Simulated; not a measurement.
A series at Si: from `C[SiH2]O[SiH3]`, ligands are replaced one by one, each step taking up H₂O and setting free H₂; n counts the steps. PBE0-D4/def2-TZVP geometries. Each molecule was computed in one conformer, which needn't be the lowest.

CBS adds triple-zeta CCSD(T) − MP2 to the MP2 limit, frozen cores; atoms without spin–orbit coupling. 

```
n               molecule  atomization energy, CCSD(T)/CBS (kJ/mol)
0       `C[SiH2]O[SiH3]`                                    4210.2
1     `C[SiH](O)O[SiH3]`                                    4823.9
2    `C[SiH](O)O[SiH2]O`                                    5435.0
3  `C[SiH](O)O[SiH](O)O`                                         ?
```

Question: By hand: fit a straight line y = ȳ + b (n − n̄) to the 3 given rows and predict n = 3.

Answer: n̄ = 1.000, ȳ = 4823.03; Σ(n − n̄)(y − ȳ) = 1224.80, Σ(n − n̄)² = 2.000, so b = 612.40 kJ/mol a step. Prediction: 4823.03 + (612.40) × (2.000) = 6047.8 kJ/mol.

Question: By hand: compare with the computed value, 6058.1 kJ/mol, and give the steps along the whole series.

Answer: The line misses by 10.3 kJ/mol (computed minus predicted). Steps: 613.7, 611.1, 623.1 kJ/mol.

The steps differ by up to 12.0 kJ/mol, small against a whole step but well beyond the method's doubt, so the ligands' effects don't simply add. The miss is 0.6 % of the series' range. The energies themselves are unsure by some kJ/mol a bond, though much of that is common to the series.

Wall-clock times of runs on species here (12 to 15 atoms): PBE0-D4/def2-TZVP relaxation (4 runs), 24 s to 2.1 min each on 2 threads, plus one NVIDIA H100 GPU for 3 of the runs; PBE0-D4/def2-TZVP vibrational analysis, 6.1 min on 2 threads. The processor was AMD EPYC 7R13 (where recorded). Some hosts and some GPUs were shared, so the times are rough. The program was a development build.
